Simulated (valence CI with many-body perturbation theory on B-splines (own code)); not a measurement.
## E1 transitions of Cm⁸³⁺

Calculated by configuration interaction combined with many-body perturbation theory (CI+MBPT): three valence electrons over a frozen Dirac-Fock core [Ne], a basis of 11 s, 11 p, 10 d, 8 f, 5 g, 2 h functions for each j, with the one-electron correlation potential Σ1, the two-electron term Σ2, the three-electron term Σ3, Breit, model QED; selected CI, second order for the rest, scaled by the run's own slope (own B-spline code, finite nucleus).

No measured spectrum was set against this ion. As an estimate, large intervals hold to a few tenths of a per cent, small ones and those within an open d or f shell to about a per cent.

Lines 101 to 150 of 585 in falling wavelength, among levels below 471.53 Ry, chosen from the strongest by gf and those to the six lowest levels. Wavelengths and rates use the calculated energies. Electric multipoles are in the length gauge with retardation, E1 and E2 with the static RPA response of the core. Weak lines are less certain than strong ones. Lines between different terms over intervals too small for the method are left out, as are lines whose strength nearly cancels. The highest levels of a list are the least certain.

Levels are named by their leading jj configuration (3d3/2^4 stands for four electrons in 3d with j = 3/2), which in mixed levels can hold well under half, so a name can repeat and another be missing. Letters in brackets count levels of one name in rising energy.

```
λ vac (Å)                          Upper                          Lower   A (s⁻¹)  S (a.u.)
    21.72             (3s 3d5/2^2) J=9/2     (3s 3p3/2 3d5/2) J=7/2 [a]  1.16e+12  5.87e-02
    21.72      (3p3/2 3d5/2^2) J=5/2 [a]          (3p3/2^2 3d5/2) J=7/2  4.39e+11  1.33e-02
    21.66      (3d3/2^2 3d5/2) J=5/2 [a]      (3p3/2 3d3/2^2) J=3/2 [a]  6.01e+11  1.81e-02
    21.65  (3p1/2 3d3/2 3d5/2) J=5/2 [a]  (3p1/2 3p3/2 3d3/2) J=3/2 [a]  5.33e+11  1.60e-02
    21.64             (3s 3d5/2^2) J=3/2         (3s 3p3/2 3d5/2) J=1/2  5.65e+11  1.13e-02
    21.63      (3p1/2 3p3/2 3d5/2) J=1/2          (3p1/2 3p3/2^2) J=1/2  7.52e+11  7.52e-03
    21.63          (3d3/2^2 3d5/2) J=9/2          (3p3/2 3d3/2^2) J=7/2  1.04e+12  5.22e-02
    21.63      (3p3/2 3d5/2^2) J=7/2 [a]          (3p3/2^2 3d5/2) J=9/2  2.60e+11  1.04e-02
    21.62      (3p3/2 3d5/2^2) J=7/2 [a]          (3p3/2^2 3d5/2) J=7/2  3.21e+11  1.28e-02
    21.62          (3p1/2 3d5/2^2) J=9/2  (3p1/2 3p3/2 3d5/2) J=7/2 [b]  7.35e+11  3.66e-02
    21.59          (3p1/2 3d5/2^2) J=3/2  (3p1/2 3p3/2 3d5/2) J=5/2 [b]  3.29e+11  6.53e-03
    21.59         (3s 3p3/2 3d5/2) J=1/2             (3s 3p3/2^2) J=1/2  1.21e+12  1.20e-02
    21.58             (3s 3d5/2^2) J=7/2     (3s 3p3/2 3d5/2) J=7/2 [b]  5.73e+11  2.27e-02
    21.55  (3p3/2 3d3/2 3d5/2) J=5/2 [d]      (3p3/2^2 3d3/2) J=3/2 [b]  1.11e+12  3.30e-02
    21.55                (3d5/2^3) J=5/2      (3p3/2 3d5/2^2) J=7/2 [b]  4.87e+11  1.44e-02
    21.52      (3d3/2 3d5/2^2) J=7/2 [b]  (3p3/2 3d3/2 3d5/2) J=5/2 [c]  2.90e+11  1.14e-02
    21.52          (3d3/2^2 3d5/2) J=7/2          (3p3/2 3d3/2^2) J=7/2  2.56e+11  1.01e-02
    21.51          (3d3/2^2 3d5/2) J=7/2          (3p3/2 3d3/2^2) J=5/2  8.21e+11  3.23e-02
    21.51      (3p1/2 3d3/2 3d5/2) J=9/2      (3p1/2 3p3/2 3d3/2) J=7/2  8.81e+11  4.32e-02
    21.47  (3p1/2 3d3/2 3d5/2) J=3/2 [a]  (3p1/2 3p3/2 3d3/2) J=1/2 [a]  3.49e+11  6.82e-03
    21.47          (3p3/2 3d5/2^2) J=9/2          (3p3/2^2 3d5/2) J=9/2  1.11e+12  5.45e-02
    21.46          (3p3/2 3d5/2^2) J=9/2          (3p3/2^2 3d5/2) J=7/2  6.91e+11  3.37e-02
    21.45                (3d5/2^3) J=9/2          (3p3/2 3d5/2^2) J=9/2  1.30e+12  6.33e-02
    21.45     (3s 3p3/2 3d5/2) J=5/2 [a]             (3s 3p3/2^2) J=5/2  8.25e+11  2.41e-02
    21.42     (3s 3p1/2 3d5/2) J=5/2 [b]     (3s 3p1/2 3p3/2) J=3/2 [b]  6.24e+11  1.82e-02
    21.42  (3p3/2 3d3/2 3d5/2) J=7/2 [c]          (3p3/2^2 3d3/2) J=5/2  1.59e+12  6.18e-02
    21.42      (3d3/2^2 3d5/2) J=5/2 [b]      (3p3/2 3d3/2^2) J=3/2 [b]  1.04e+12  3.04e-02
    21.42          (3d3/2^2 3d5/2) J=1/2          (3p3/2 3d3/2^2) J=1/2  8.61e+11  8.35e-03
    21.41      (3d3/2 3d5/2^2) J=5/2 [b]  (3p3/2 3d3/2 3d5/2) J=5/2 [c]  4.03e+11  1.17e-02
    21.40          (3p3/2^2 3d5/2) J=3/2                (3p3/2^3) J=3/2  1.51e+12  2.93e-02
    21.38                (3d5/2^3) J=3/2          (3p3/2 3d5/2^2) J=1/2  8.16e+11  1.57e-02
    21.37     (3s 3d3/2 3d5/2) J=7/2 [a]     (3s 3p3/2 3d3/2) J=5/2 [b]  1.16e+12  4.46e-02
    21.36      (3d3/2 3d5/2^2) J=3/2 [b]  (3p3/2 3d3/2 3d5/2) J=1/2 [b]  6.56e+11  1.26e-02
    21.36  (3p3/2 3d3/2 3d5/2) J=5/2 [c]          (3p3/2^2 3d3/2) J=5/2  8.10e+11  2.34e-02
    21.36      (3p3/2 3d5/2^2) J=5/2 [b]      (3p3/2^2 3d5/2) J=5/2 [a]  1.06e+12  3.06e-02
    21.35      (3d3/2 3d5/2^2) J=5/2 [b]  (3p3/2 3d3/2 3d5/2) J=7/2 [c]  3.78e+11  1.09e-02
    21.35  (3p1/2 3p3/2 3d5/2) J=3/2 [b]          (3p1/2 3p3/2^2) J=1/2  5.37e+11  1.03e-02
    21.35     (3s 3d3/2 3d5/2) J=3/2 [b]     (3s 3p3/2 3d3/2) J=3/2 [b]  5.23e+11  1.00e-02
    21.34      (3p3/2 3d5/2^2) J=3/2 [a]      (3p3/2^2 3d5/2) J=5/2 [a]  1.11e+12  2.12e-02
    21.34          (3p3/2 3d5/2^2) J=1/2          (3p3/2^2 3d5/2) J=1/2  2.07e+12  1.98e-02
    21.33  (3p1/2 3d3/2 3d5/2) J=7/2 [a]  (3p1/2 3p3/2 3d3/2) J=5/2 [a]  6.55e+11  2.51e-02
    21.32  (3p3/2 3d3/2 3d5/2) J=1/2 [b]      (3p3/2^2 3d3/2) J=3/2 [b]  1.26e+12  1.20e-02
    21.31          (3d3/2^2 3d5/2) J=3/2      (3p3/2 3d3/2^2) J=3/2 [a]  5.98e+11  1.14e-02
    21.30  (3p1/2 3d3/2 3d5/2) J=3/2 [a]  (3p1/2 3p3/2 3d3/2) J=3/2 [a]  6.13e+11  1.17e-02
    21.30             (3s 3d5/2^2) J=1/2     (3s 3p3/2 3d5/2) J=3/2 [b]  1.43e+12  1.37e-02
    21.30  (3p1/2 3p3/2 3d5/2) J=5/2 [a]     (3s 3p3/2 3d3/2) J=5/2 [a]  5.38e+11  1.54e-02
    21.29      (3p1/2 3d3/2 3d5/2) J=1/2  (3p1/2 3p3/2 3d3/2) J=1/2 [a]  9.15e+11  8.72e-03
    21.29      (3p3/2 3d5/2^2) J=3/2 [b]      (3p3/2^2 3d5/2) J=5/2 [b]  9.33e+11  1.78e-02
    21.27         (3s 3p1/2 3d5/2) J=3/2     (3s 3p1/2 3p3/2) J=3/2 [b]  2.06e+11  3.92e-03
    21.26     (3s 3p3/2 3d5/2) J=5/2 [b]             (3s 3p3/2^2) J=3/2  1.81e+12  5.16e-02
```

The calculation behind this took 1.7 min of wall time on one thread of Arm Neoverse N1. The host was shared, so the time is rough.
